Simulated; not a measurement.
# A rate constant, worked out

An elementary step of C$_{2}$H$_{8}$AlN, singlet (C₂H₈AlN ([CH3][N]([CH3])[AlH2]) → C₂H₅N (C=NC) + AlH₃ (still joined by a long Al–N bond); Al–N, C–H broken or loosened, Al–H formed or tightened). The start structure is the reactant molecule, and the electronic barrier above it is 1.859 eV by CCSD(T) at an estimated basis limit (MP2 extrapolated from triple and quadruple zeta, plus CCSD(T) − MP2 in triple zeta). Basis: def2-TZVPP and def2-QZVPP; cores frozen in the correlated methods. Extrapolation: Hartree–Fock as exp(−7.88 √X), correlation as X^−2.97. Harmonic wavenumbers at PBE0-D4/def2-TZVP, in cm⁻¹:

Start: 211, 217, 242, 277, 301, 357, 539, 585, 644, 770, 1032, 1089, 1116, 1169, 1224, 1316, 1439, 1465, 1470, 1479, 1498, 1518, 1929, 1936, 2980, 2985, 3018, 3027, 3108, 3109.

Saddle: 493i, 82, 236, 260, 402, 447, 499, 519, 686, 726, 747, 933, 985, 1113, 1131, 1165, 1244, 1430, 1446, 1481, 1492, 1556, 1613, 1916, 1929, 3022, 3084, 3094, 3156, 3186.

Q: Work out the transition-state-theory rate constant at 900 K from these numbers alone (harmonic vibrations; rotation, path degeneracy and anharmonicity left out), and the Wigner tunnelling factor. Use 1 cm⁻¹ = 1.2398 × 10⁻⁴ eV and k_B = 8.617 × 10⁻⁵ eV/K.

A: Zero-point energies, half the sums: start 42050/2 cm⁻¹ = 2.6068 eV; saddle, real modes only, 39580/2 cm⁻¹ = 2.4536 eV.
Barrier with zero-point energy: 1.859 + 2.4536 − 2.6068 = 1.7058 eV.
k_BT = 0.07756 eV, so the barrier is 21.99 k_BT.
Vibrational partition functions from the zero-point level, ln q = −Σ ln(1 − exp(−hν/k_BT)): start 10.046, saddle 9.935.
k = (k_BT/h) exp(ln q‡ − ln q) exp(−E0/k_BT), with log₁₀(k_BT/h in s⁻¹) = 13.27: log₁₀ k = 13.27 + (-0.111 − 21.99)/2.3026 = 3.67, so k ≈ 5 × 10^(3) s⁻¹.
Wigner factor: 1 + (hν‡/k_BT)²/24 = 1 + (0.79)²/24 = 1.03. A change of 1 kcal/mol (0.043 eV) in the barrier would change k by a factor of 1.7 at this temperature.

T1 diagnostic: at most 0.017.

Such eliminations are a main way in which metal alkyl precursors decompose in metal-organic vapour deposition.

Labels in which every atom is bracketed show which atoms are joined, not bond orders.

For scale, one of the runs: CCSD(T)/def2-TZVPP, 247 basis functions, launched by `dft run in.yaml --threads 4 --pin off --events-out ev --progress --plain --max-ram 9574MiB`. Hardware: 4 CPU threads of an Arm Neoverse V2, shared host. Wall time 74 s; peak host memory 5 GiB.
